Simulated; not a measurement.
Consider the formal exchange of groups at a Ga–Ge bond: `C#[C][GeH2][GaH][NH2]` + `CCO` → `C[CH2][GaH][NH2]` + `C#[C][GeH2][OH]`.

Program: an electronic-structure code. Geometries: PBE0-D4/def2-TZVP. ΔE: electronic, gas phase. CCSD(T)/CBS adds triple-zeta CCSD(T) − MP2 to the extrapolated MP2 energy (def2 sets, frozen cores). DFT in def2-TZVPP. B3LYP here is the variant with VWN-RPA as its local correlation; programs differ in this. For Ga, Ge outer-core shells are correlated without core-valence functions, which leaves a few kJ/mol of doubt a bond. Scalar relativity is left out up to krypton. One conformer a species, not always the lowest.

Q: Is it downhill or uphill in electronic energy at CCSD(T)/CBS, and by how much? (Best estimate.)

A: The calculation gave: Downhill: ΔE = -0.50 eV.

Q: What do these levels give: PBE0-D4, B3LYP-D4, ωB97X-V, B2PLYP, PBE, SCS-MP2/def2-TZVPP, CCSD(T)/def2-TZVPP, HF/def2-QZVPP, MP2/def2-QZVPP, SCS-MP2/def2-QZVPP, HF/CBS(def2), MP2/CBS(def2)? (Best estimate.)

A: the program gave: PBE0-D4 -0.33, B3LYP-D4 -0.38, ωB97X-V -0.44, B2PLYP -0.46, PBE -0.30, SCS-MP2/def2-TZVPP -0.57, CCSD(T)/def2-TZVPP -0.49, HF/def2-QZVPP -0.47, MP2/def2-QZVPP -0.60, SCS-MP2/def2-QZVPP -0.59, HF/CBS(def2) -0.47, MP2/CBS(def2) -0.60 eV.

Largest T1 diagnostic among the species: 0.014.

In def2-TZVPP, CCSD(T) changes the Hartree–Fock value by −0.03 eV (the triples alone add −0.00 eV) and MP2 changes it by −0.13 eV.

Wall times of runs on species here (8 to 12 atoms): PBE0-D4/def2-TZVPP single point (4 runs), 2.2 to 3.6 s each on 2 to 4 threads, plus one NVIDIA H100 GPU for one of the runs; PBE0-D4/def2-TZVP vibrational analysis (3 runs), 63 s to 2.8 min each on 2 to 4 threads. They ran on AMD EPYC 7R13 or Arm Neoverse V1 (where recorded). Some hosts and some GPUs were shared, so the times are rough. The program was a development build.
